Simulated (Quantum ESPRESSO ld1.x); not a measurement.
Species: Am70+. Configuration: [Ar] 3d7.

Calculated with ld1.x of Quantum ESPRESSO 7.5: scalar-relativistic Kohn-Sham, LDA (Slater exchange, VWN5 correlation), spin-polarised, spherical densities, point nucleus; open shells are filled with parallel spins first.

Energy parts (eV):
total: -689418.8
kinetic: 846466.1
electron-nucleus: -1615176.7
Hartree: 87172.8
exchange-correlation: -7880.9

Orbitals (lengths in bohr, moments of r in powers of bohr; r(max) is where P^2 peaks; r(90%) holds 90 % of the orbital's charge):
[
 {"orbital": "1s up", "occ.": "1", "eigenvalue (eV)": "-130716", "r(90%)": "0.0241", "r(max)": "0.0076", "<r>": "0.01299"},
 {"orbital": "1s down", "occ.": "1", "eigenvalue (eV)": "-130715", "r(90%)": "0.0241", "r(max)": "0.0076", "<r>": "0.01299"},
 {"orbital": "2s up", "occ.": "1", "eigenvalue (eV)": "-28806.0", "r(90%)": "0.0850", "r(max)": "0.046", "<r>": "0.05436"},
 {"orbital": "2s down", "occ.": "1", "eigenvalue (eV)": "-28788.5", "r(90%)": "0.0850", "r(max)": "0.046", "<r>": "0.05434"},
 {"orbital": "2p up", "occ.": "3", "eigenvalue (eV)": "-24548.1", "r(90%)": "0.0836", "r(max)": "0.039", "<r>": "0.05108"},
 {"orbital": "2p down", "occ.": "3", "eigenvalue (eV)": "-24532.6", "r(90%)": "0.0835", "r(max)": "0.039", "<r>": "0.05105"},
 {"orbital": "3s up", "occ.": "1", "eigenvalue (eV)": "-10701.3", "r(90%)": "0.200", "r(max)": "0.128", "<r>": "0.1366"},
 {"orbital": "3s down", "occ.": "1", "eigenvalue (eV)": "-10679.9", "r(90%)": "0.200", "r(max)": "0.128", "<r>": "0.1367"},
 {"orbital": "3p up", "occ.": "3", "eigenvalue (eV)": "-9503.19", "r(90%)": "0.208", "r(max)": "0.131", "<r>": "0.1400"},
 {"orbital": "3p down", "occ.": "3", "eigenvalue (eV)": "-9482.56", "r(90%)": "0.209", "r(max)": "0.131", "<r>": "0.1401"},
 {"orbital": "3d up", "occ.": "5", "eigenvalue (eV)": "-8613.12", "r(90%)": "0.193", "r(max)": "0.105", "<r>": "0.1261"},
 {"orbital": "3d down", "occ.": "2", "eigenvalue (eV)": "-8587.92", "r(90%)": "0.193", "r(max)": "0.106", "<r>": "0.1262"}
]

The highest occupied level is 3d down at -8587.9 eV. The density falls to 0.001 e/bohr^3 at r = 0.48 bohr. Summed over all electrons, <r^2> = 0.3346 bohr^2, which gives a Langevin (diamagnetic) susceptibility term of -0.265 x 10^-6 cm^3/mol.

Cost: the run behind this took 0.74 s (wall time) on one thread (processor not recorded).
